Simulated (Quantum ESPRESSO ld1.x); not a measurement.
Results of a calculation; reference values are marked as such.
The thallium ion Tl17+, configuration [Kr] 4d10 4f14 5s2 5p2 (the NIST ground configuration). Level of theory: scalar-relativistic Kohn-Sham, LDA (Slater exchange, VWN5 correlation), spin-polarised, spherical densities, point nucleus; open shells are filled with parallel spins first (ld1.x of Quantum ESPRESSO 7.5).

Radial electron density D(r) = 4 pi r^2 rho(r):

```
   r/bohr * D(r) (the largest magnitude, 152, reaches the edge; | marks zero)
0.0007156 |  *
0.0009468 |   *
 0.001253 |     *
 0.001657 |        *
 0.002193 |           *
 0.002902 |                *
 0.003839 |                      *
 0.005121 |                             *
 0.006775 |                                   *
 0.008965 |                                       *
  0.01186 |                                        *
  0.01569 |                                     *
  0.02077 |                                   *
  0.02748 |                                      *
  0.03665 |                                               *
  0.04849 |                                                      *
  0.06416 |                                                  *
  0.08489 |                                          *
   0.1123 |                                              *
   0.1486 |                                                  *
   0.1966 |                                     *
   0.2623 |                            *
    0.347 |                                 *
   0.4591 |                          *
   0.6075 |            *
   0.8038 |     *
    1.063 | *
    1.407 *
    1.877 *
    2.483 *
```

D(r) has 4 maxima, at r = 0.0108, 0.0505, 0.141, 0.361 bohr, and minima at 0.0209, 0.0898, 0.258 bohr, inside which lie 1.87, 10.95, 30.21 electrons.

Cost: the calculation behind this took 2 s of wall time on one thread (processor not recorded).
